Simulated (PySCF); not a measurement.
Ag (SMILES [Ag-]), charge -1, singlet (core potentials on Ag). The basis has no diffuse functions, so the anion's orbital energies and gap belong to this small basis and aren't converged. The active space holds 5s and only one of the three degenerate 5p orbitals, so it treats the p shell unevenly.

Here is a job for PySCF.
```python
from pyscf import gto, scf, mcscf
import numpy

mol = gto.M(
    atom='''
Ag    0.00000000    0.00000000    0.00000000
''',
    basis='def2-svp',
    ecp={'Ag': 'def2-svp'},
    charge=-1,
    verbose=4,
)

mf = scf.RHF(mol)
mf.kernel()
mc = mcscf.CASCI(mf, 2, 2)
mc.fix_spin_(ss=0.0)
mc.kernel()
occ = numpy.linalg.eigvalsh(mc.fcisolver.make_rdm1(mc.ci, mc.ncas, mc.nelecas))[::-1]
ss = mc.fcisolver.spin_square(mc.ci, mc.ncas, mc.nelecas)[0]
print('natural occupations', occ.round(4), ' <S^2>', round(ss, 4))
```

Q: Predict the number of basis functions from CASCI(2,2)/def2-SVP in PySCF.

A: 31

Q: What is the computed SCF-reference HOMO-LUMO gap (CASCI(2,2)/def2-SVP)?

A: 6.28 eV

Q: Estimate the SCF-reference HOMO energy that CASCI(2,2)/def2-SVP returns for this input.

A: -0.13 eV

Q: What is the computed total energy (CASCI(2,2)/def2-SVP)?

A: -146.0858 Eh

Q: Estimate the natural occupations of the active orbitals that CASCI(2,2)/def2-SVP returns for this input.

A: 1.93, 0.07
